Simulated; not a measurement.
fac-MnBr3(THF)3 (C12H24Br3MnO3), relaxed as a singlet with RKS r2SCAN-D4/def2-SVP, starting from the r2SCAN-D4/def2-SVP geometry of the neutral quintet. Force threshold 0.03 eV/Å.

Single mean-field runs in def2-SVP are fitted with def2-universal-jkfit. The restricted singlet is unstable towards broken spin symmetry in Hartree–Fock (as tested in another run); at r2SCAN-D4/def2-SVP this wasn't settled. The name describes the quintet; other states may take another shape. At r2SCAN-D4/def2-SVP a quintet of charge 0 lies 2.79 eV below the restricted singlet, each at its own geometry.

Start:

```xyz
43

Mn   -0.072    1.674    0.008
Br   -0.302    2.822    2.080
O     0.230    0.462   -1.656
C     1.354   -0.461   -1.682
C     1.488   -0.842   -3.144
C     1.163    0.485   -3.828
C     0.004    1.009   -3.000
H     1.119   -1.292   -1.002
H     2.246    0.075   -1.316
H     2.492   -1.226   -3.379
H     0.749   -1.616   -3.415
H     2.019    1.174   -3.743
H     0.899    0.382   -4.891
H    -0.032    2.103   -2.918
H    -0.977    0.636   -3.334
Br    1.871    2.991   -0.826
O    -1.551   -0.054    0.576
C    -2.031   -0.931   -0.465
C    -3.315   -1.533    0.083
C    -3.878   -0.351    0.871
C    -2.627    0.229    1.510
H    -1.243   -1.671   -0.684
H    -2.224   -0.330   -1.370
H    -3.982   -1.891   -0.715
H    -3.094   -2.380    0.756
H    -4.316    0.390    0.182
H    -4.639   -0.633    1.614
H    -2.672    1.316    1.666
H    -2.381   -0.264    2.469
Br   -2.117    2.660   -0.968
O     1.293    0.263    1.128
C     0.784   -0.747    2.031
C     1.983   -1.171    2.860
C     2.718    0.158    3.015
C     2.563    0.774    1.634
H     0.332   -1.549    1.430
H     0.000   -0.291    2.661
H     1.688   -1.632    3.815
H     2.603   -1.897    2.304
H     2.209    0.788    3.765
H     3.773    0.053    3.310
H     2.518    1.871    1.632
H     3.355    0.452    0.935
```

```tsv
step	energy (eV)	largest force component (eV/Å)	SCF passes
1	-260383.6884	0.850	81
2	-260383.9357	0.385	36
3	-260384.0103	0.278	37
4 (rejected)	-260383.9694	0.525	36
5	-260384.0444	0.056	39
6	-260384.0535	0.097	40
7	-260384.0593	0.071	35
8	-260384.0623	0.039	36
9	-260384.0638	0.019	37
```

Force components are those of the run's own axes.

End:

```tsv
atom	x (Å)	y (Å)	z (Å)
Mn1	-0.0954	1.5587	0.1240
Br2	-0.3692	2.5328	2.2965
O3	0.2714	0.3230	-1.5293
C4	1.4979	-0.4519	-1.6063
C5	1.6111	-0.8491	-3.0656
C6	1.0848	0.4081	-3.7539
C7	-0.0891	0.7921	-2.8714
H8	1.4069	-1.2979	-0.9101
H9	2.3343	0.1948	-1.2923
H10	2.6442	-1.1073	-3.3442
H11	0.9659	-1.7173	-3.2875
H12	1.8477	1.2036	-3.7238
H13	0.7833	0.2511	-4.8004
H14	-0.2785	1.8715	-2.8155
H15	-1.0220	0.2772	-3.1585
Br16	1.6249	2.9756	-0.7054
O17	-1.6076	0.1345	0.5640
C18	-2.0151	-0.8465	-0.4167
C19	-3.2707	-1.4713	0.1614
C20	-3.9342	-0.2512	0.7973
C21	-2.7528	0.4856	1.4051
H22	-1.1807	-1.5468	-0.5696
H23	-2.2288	-0.3246	-1.3653
H24	-3.8852	-1.9599	-0.6105
H25	-3.0153	-2.2239	0.9279
H26	-4.3986	0.3751	0.0171
H27	-4.7010	-0.5007	1.5459
H28	-2.8599	1.5776	1.4000
H29	-2.5130	0.1516	2.4288
Br30	-1.8917	2.7934	-0.8668
O31	1.3140	0.3264	1.0579
C32	0.8388	-0.8032	1.8280
C33	2.0478	-1.2629	2.6210
C34	2.7028	0.0763	2.9569
C35	2.5350	0.8571	1.6644
H36	0.4382	-1.5502	1.1259
H37	0.0251	-0.4556	2.4875
H38	1.7635	-1.8518	3.5067
H39	2.7153	-1.8812	1.9953
H40	2.1443	0.5765	3.7656
H41	3.7567	-0.0085	3.2609
H42	2.4003	1.9359	1.8088
H43	3.3546	0.6837	0.9463
```

By distances, no bond broke or formed. The bond that changes most is Mn1–O17, from 2.34 to 2.12 Å (atoms count from 1).

No frequencies were taken in this run, so the end may be a saddle point.

Run time 52 s (2 threads of AMD EPYC 7R13 on a shared host and a share (18 GiB) of an NVIDIA H100 80GB HBM3), peak host memory 0.99 GiB.
